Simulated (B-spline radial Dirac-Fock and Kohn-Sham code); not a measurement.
# Core and valence levels of Fr²⁶⁺

System: the Fr²⁶⁺ ion, configuration 1s2 2s2 2p6 3s2 3p6 3d10 4s2 4p6 4d10 4f14 5s1; nuclear rms radius 5.6951 fm (A = 223).

Method: Dirac-Fock (average of configuration) total-energy differences with a finite nucleus, the Breit interaction including its frequency dependence, and self-energy and vacuum-polarisation corrections. Computed with a radial B-spline solver. No correlation. Energies are counted from the vacuum level. Subshells whose hole state is unreliable or did not converge are left out.

All terms are in eV, carry their sign (relaxation lowers the binding energy) and add up to the binding energy; ⟨r⟩ is the mean radius of the orbital in the initial state.

```csv
subshell,−ε (Koopmans),relaxation,Breit,QED,binding energy,⟨r⟩ (bohr)
K (1s),102549.0,-85.32,-394.99,-210.24,101858.4,0.015
L1 (2s),19486.3,-46.28,-47.78,-33.62,19358.6,0.061
L2 (2p1/2),18754.1,-51.26,-78.95,-1.82,18622.0,0.050
L3 (2p3/2),15838.7,-46.36,-44.04,-4.14,15744.1,0.060
M1 (3s),5390.3,-21.65,-9.50,-7.94,5351.3,0.159
M2 (3p1/2),5059.9,-22.63,-15.94,-0.68,5020.7,0.150
M3 (3p3/2),4389.2,-20.05,-8.38,-1.11,4359.6,0.168
M4 (3d3/2),3862.0,-23.25,-7.24,0.54,3832.1,0.145
M5 (3d5/2),3723.2,-22.37,-4.84,0.18,?,0.150
N2 (4p1/2),1690.4,-5.11,-3.93,-0.16,1681.2,0.347
N3 (4p3/2),1515.8,-4.05,-1.92,-0.28,1509.5,0.379
N4 (4d3/2),1277.7,-4.27,-1.44,0.13,1272.1,0.377
N5 (4d5/2),1244.5,-3.94,-0.87,0.05,1239.7,0.387
N6 (4f5/2),932.7,-4.50,-0.29,0.11,928.0,0.376
N7 (4f7/2),924.5,-4.32,-0.04,0.08,920.2,0.381
O1 (5s),825.5,-0.43,-0.75,-0.63,823.6,0.685
```

Q: Which binding energy belongs in the row of M5 (3d5/2)?

A: 3696.1 eV, the sum of the terms in that row (to rounding).

For the deepest level, K (1s), the Breit terms make up -0.388 % of the binding energy, QED -0.206 % and orbital relaxation -0.084 %.

Spin-orbit splittings: 2p 2877.9 eV, 3p 661.0 eV, 3d 135.9 eV, 4p 171.7 eV, 4d 32.37 eV, 4f 7.82 eV.

Going to the tabulated ground configuration of the next ion removes an electron from O1 (5s), computed at 823.6 eV. NIST lists 850 ± 40 eV as the ionisation energy of this species (theoretical), +26.35 eV from the computed value, within the stated uncertainty.
